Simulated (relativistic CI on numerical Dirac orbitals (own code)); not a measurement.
# Magnetism of Cf²⁺, 5f10, in a crystal field

Calculated by Dirac-Coulomb-Breit CI, KLI orbitals optimised for each configuration, model QED, valence Slater integrals scaled by 0.8, one configuration in a parametric crystal field (own radial code).

Field parameters in Wybourne normalisation; cubic f-shell fields have B⁴₄ = √(5/14) B⁴₀ and B⁶₄ = −√(7/2) B⁶₀. The field is a parameter set, without covalency.

S is read from ⟨S²⟩ = S(S + 1).

Powder χT (cm³ K mol⁻¹) by Van Vleck's formula, with temperature-independent terms:

```csv
Field,2 K,5 K,10 K,20 K,50 K,100 K,200 K,300 K
"C2v, B20 = 1170, B22 = -570, B40 = -330, B42 = -420, B44 = -100, B60 = 940, B62 = 490, B64 = -220, B66 = 490 cm⁻¹",1.45,3.61,6.54,9.2,11.3,12.3,13,13.2
"D3d, B20 = -80, B40 = 100, B43 = -2680, B60 = -580, B63 = -270, B66 = 120 cm⁻¹",5.42,6.4,7.89,9.92,11.9,12.6,13.1,13.2
"D3h, B20 = -60, B40 = -810, B60 = -10, B66 = 1160 cm⁻¹",7.33,10,10.8,11,11.6,12.3,12.9,13.1
"D4h, B20 = 1670, B40 = 3020, B44 = 1890, B60 = 850, B64 = 870 cm⁻¹",9.13,10.7,11.1,11.2,11.5,12,12.6,13
"Oh, B40 = 3450, B60 = 1090 cm⁻¹",0.761,1.9,3.79,6.93,10.2,11.2,12.1,12.5
"Oh, B40 = 1840, B60 = 860 cm⁻¹",1.17,2.91,5.61,8.68,10.7,11.5,12.4,12.8
```

Question: For Oh, B40 = 1840, B60 = 860 cm⁻¹: what effective moment follows at 300 K?

Answer: μ_eff = √(8χT) = 10.13 μB. The LS value g√(J(J + 1)) of the free ion's 5I_8 level is 10.61 μB. The level holds only 76 % of that term, so intermediate coupling accounts for much of any difference.
